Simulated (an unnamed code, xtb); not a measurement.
One start relaxed at several levels (xtb for GFN2-xTB, else the unnamed code in def2-TZVP with def2 ECPs; the unnamed code runs unrestricted): [SnCl2]+ (intended: bonds Sn1–Cl2, Sn1–Cl3), every atom displaced at random, sigma 0.30 A.

```xyz
3

Sn     0.5761     0.1407     0.8923
Cl    -1.7049     0.9230    -0.8109
Cl     1.1288    -1.0638    -0.0814
```
Charge +1, spin multiplicity 2.

Bonds are judged by distance (1.2 times the sum of covalent radii, 1.32 for bridging hydrogen, 1.5 where pieces are held stiffly; atoms across a flat four-ring of two O, N, S or halogen bridges, and doubly bridged s-block atoms, are not joined).

The multiplicity alone is fixed; the levels may sit in different spatial states.

```
level     first stationary point  lowering from it (kcal/mol)  final structure  point group  Cl–Sn bonds (Å)  lowest mode (cm⁻¹)  rough cost (core-s, shared machine)
--------  ----------------------  ---------------------------  ---------------  -----------  ---------------  ------------------  -----------------------------------
GFN2-xTB                 minimum                          0.0       same bonds          C2v            2.379                  44                                    -
PBE                      minimum                          0.0       same bonds          C2v            2.308                  84                                  100
PBE0                     minimum                          0.0       same bonds          C2v            2.272                  93                                  200
```

Spin–orbit coupling is left out, which matters for heavy atoms.
GFN2-xTB: This xTB method has no spin polarisation; the multiplicity only sets the occupations.
PBE: At the end point <S²> = 0.75.
PBE0: At the end point <S²> = 0.76.
